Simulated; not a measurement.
A set of 12 reactions (ligand exchange), with CCSD(T)/CBS values in kJ/mol:

```tsv
reaction	ΔE
`C[Se][In]([F])[F]` + CH₃NH₂ → `C[NH][In]([F])[F]` + `C[SeH]`	103.8
`[F][ZnH]` + `[OH][GeH3]` → `[ZnH][O][GeH3]` + H–F	20.6
`O[SiH2]O[SiH](Cl)Cl` + `N[SiH3]` → `O[SiH2]N[SiH3]` + `O[SiH](Cl)Cl`	52.2
`C[SiH2]OC(F)F` + `[NH2][GeH3]` → `C[SiH2][NH][GeH3]` + `OC(F)F`	25.3
`CC(O)[SiH3]` + `[OH][Sc]([F])[F]` → `[F][Sc]([F])[O][SiH3]` + `CCO`	-132.2
`O[SiH2][SiH](O)[SiH3]` + CH₃SH → `CS[SiH2]O` + `O[SiH2][SiH3]`	-77.1
`F[SiH2]S[SiH3]` + `CN[SiH2]F` → `CN([SiH2]F)[SiH2]F` + `[SiH3]S`	-2.4
`BC(O)O` + `[SiH3][SiH2]N[SiH2]Cl` → `BN([SiH2][SiH3])[SiH2]Cl` + `OCO`	-134.1
`C[NH][Al]([OH])[OH]` + NH₃ → `[NH2][Al]([OH])[OH]` + CH₃NH₂	-1.6
`O[SiH2]O[Si](O)(O)O` + `BN` → `BN[SiH2]O` + `O[Si](O)(O)O`	74.8
`[CH3][Al]([Cl])[I]` + NH₃ → `[CH3][Al]([NH2])[Cl]` + HI	62.6
`C#CC[CH2][GeH3]` + `[OH][GeH2][F]` → `[F][GeH2][O][GeH3]` + `C#CCC`	-50.7
```

Gas-phase electronic energies from the program, PBE0-D4/def2-TZVP geometries. CCSD(T)/CBS is the MP2 limit (def2-TZVPP, def2-QZVPP) plus CCSD(T) − MP2 in def2-TZVPP, frozen cores. This one scheme is used for every species. Functionals use def2-TZVPP. def2 core potentials past Kr. For Ge, I, In, Sc, Se outer-core shells are correlated without core-valence functions, which leaves a few kJ/mol of doubt a bond. Scalar relativity is left out up to krypton. One conformer a species, not always the lowest. Close contacts that the SMILES don't draw, and that count in the energies: O···B 1.66 Å in `BC(O)O`.

(1) Give the mean, mean absolute and largest difference (level minus CCSD(T)/CBS, kJ/mol) for: PBE-D4, r2SCAN-D4, PBE0-D4, ωB97X-V, B2PLYP, MP2/def2-TZVPP, SCS-MP2/def2-TZVPP, CCSD/def2-TZVPP, CCSD(T)/def2-TZVPP, HF/def2-QZVPP, SCS-MP2/def2-QZVPP, HF/CBS(def2), MP2/CBS(def2), CCSD/CBS(def2). (Estimate.)

The largest T1 diagnostic in the set is 0.018, for `[F][ZnH]` (customary mark 0.02).

CCSD(T)/CBS is a level of theory with its own doubt, and the functionals carry their triple-zeta basis error, so these figures describe this set and don't rank the functionals.

Answers

(1) The program gave:
| level | mean | mean absolute | largest |
| --- | --- | --- | --- |
| PBE-D4 | 5.2 | 7.6 | 20.2 |
| r2SCAN-D4 | 2.9 | 4.3 | 14.8 |
| PBE0-D4 | 3.7 | 5.1 | 10.3 |
| ωB97X-V | 1.1 | 3.5 | 8.5 |
| B2PLYP | -0.7 | 2.9 | -7.8 |
| MP2/def2-TZVPP | -1.9 | 2.2 | -7.7 |
| SCS-MP2/def2-TZVPP | -3.1 | 3.4 | -8.0 |
| CCSD/def2-TZVPP | -2.1 | 2.7 | -8.1 |
| CCSD(T)/def2-TZVPP | -1.6 | 2.2 | -6.9 |
| HF/def2-QZVPP | -4.7 | 12.5 | -30.1 |
| SCS-MP2/def2-QZVPP | -2.4 | 2.9 | -7.2 |
| HF/CBS(def2) | -4.8 | 12.7 | -30.2 |
| MP2/CBS(def2) | -0.3 | 2.7 | -9.3 |
| CCSD/CBS(def2) | -0.5 | 1.6 | -4.6 |

Wall times of runs on species here (2 to 15 atoms): PBE-D4/def2-TZVPP single point (46 runs), 0.2 to 13 s each on 2 to 4 threads, plus one NVIDIA H100 GPU for 5 of the runs; wB97X-V/def2-TZVPP single point (46 runs), 0.4 to 16 s each on 2 to 4 threads, plus one NVIDIA H100 GPU for 5 of the runs; MP2/def2-QZVPP single point (32 runs), 4.1 to 43 s each on 2 to 4 threads, plus one NVIDIA H100 GPU for 5 of the runs; PBE0-D4/def2-TZVP vibrational analysis (34 runs), 1.2 s to 8.5 min each on 2 to 4 threads. They ran on various AMD EPYC, Arm Neoverse and Intel Xeon processors (where recorded). Some hosts and some GPUs were shared with other jobs. The program was a development build.
